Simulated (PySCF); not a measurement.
# Which method gave which barrier?

Saddle point of CH8BNS, closed shell (CH₅N ([CH3][NH2]) + BH₃S ([BH2][SH]) → CH₆BN ([BH2][NH][CH3]) + H₂S; bonds formed: S2–H5; dative contacts that become bonds: B1–N6; bonds broken: B1–S2, H5–N6), PBE0-D4/def2-TZVP structure:

```
12
angstrom
B -1.1216 -0.4554 -0.1496
S -0.5985 -1.3865 1.7812
H -0.8196 -1.2800 -0.9663
H -2.2818 -0.2146 0.0337
H -0.0757 -0.0605 1.3519
N -0.1842 0.7191 0.0281
C 1.0506 0.7708 -0.7317
H 0.5011 -2.0282 1.3549
H -0.6395 1.6188 0.0836
H 1.6039 -0.1609 -0.5872
H 0.8801 0.8856 -1.8084
H 1.6849 1.5920 -0.3901
```

Computed with PySCF 2.14 with density fitting (its default auxiliary sets; JK sets also for MP2 and CCSD(T)) (basis: def2-TZVPP, with def2-QZVPP for the basis limit); correlated methods freeze the cores. B3LYP uses VWN-RPA correlation. Extrapolation: Hartree–Fock as exp(−7.88 √X), correlation as X^−2.97. Four methods, as single points on the PBE0-D4 structures, gave these electronic barriers from the start structure: 1.205, 1.357, 1.491, 1.809 eV.

(1) The methods were, in alphabetical order, B3LYP-D4, CCSD(T), HF, PBE-D4. Which gave which? (Judge from chemistry; the calculation decides.)

The T1 diagnostic stays at or below 0.012.

Answers

(1) The calculation gives: PBE-D4 1.205; B3LYP-D4 1.357; CCSD(T) 1.491; HF 1.809 eV. For comparison, CCSD(T) at an estimated basis limit (MP2 extrapolated from triple and quadruple zeta, plus CCSD(T) − MP2 in triple zeta) gives 1.494 eV.

Labels in which every atom is bracketed show which atoms are joined, not bond orders.

For scale, one of the runs: CCSD(T)/def2-TZVPP, 247 basis functions, launched by `OMP_NUM_THREADS=4 python run.py`. The run took 17 min on 4 CPU threads of an Arm Neoverse V2 (shared host), with 5 GiB of host memory at its peak.
